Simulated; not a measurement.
Ds, 110 electrons, occupied as [Rn] 5f14 6d9 7s1 (a chosen configuration; the ground configuration is not known). Method: scalar-relativistic Kohn-Sham, Wu-Cohen GGA, spin-polarised, spherical densities, finite nucleus; open shells are filled with parallel spins first (spin-orbit coupling, left out, can overturn this in heavy ions); Fermi nuclear charge, rms radius 6.05 fm (estimated from 0.836 A^(1/3) + 0.57 fm); computed with a radial shooting solver on a logarithmic mesh with Libxc functionals.

Normalised radial functions P(r) = r R(r), r in bohr:

r           5f up
0.001004   0.0000
0.001371   0.0000
0.001873   0.0000
0.002559   0.0000
0.003496   0.0000
0.004776   0.0000
0.006524   0.0001
0.008913   0.0003
0.01218    0.0010
0.01664    0.0030
0.02273    0.0086
0.0313     0.0240
0.04276    0.0607
0.05841    0.1404
0.0798     0.2880
0.109      0.5019
0.1489     0.6967
0.2035     0.6753
0.278      0.2467
0.3798    -0.5085
0.5188    -1.1479
0.7088    -1.2548
0.9683    -0.8969
1.333     -0.4369
1.822     -0.1503
2.489     -0.0346
3.4       -0.0049
4.645     -0.0003
6.346     0.0000
8.669     0.0000

5f up: eigenvalue -55.692 eV, 1 radial node at r = 0.310 bohr, <r> = 0.752 bohr, 90 % of the charge inside 1.14 bohr.

Run time: the run behind this took 0.4 s of wall time on one thread (processor not recorded).
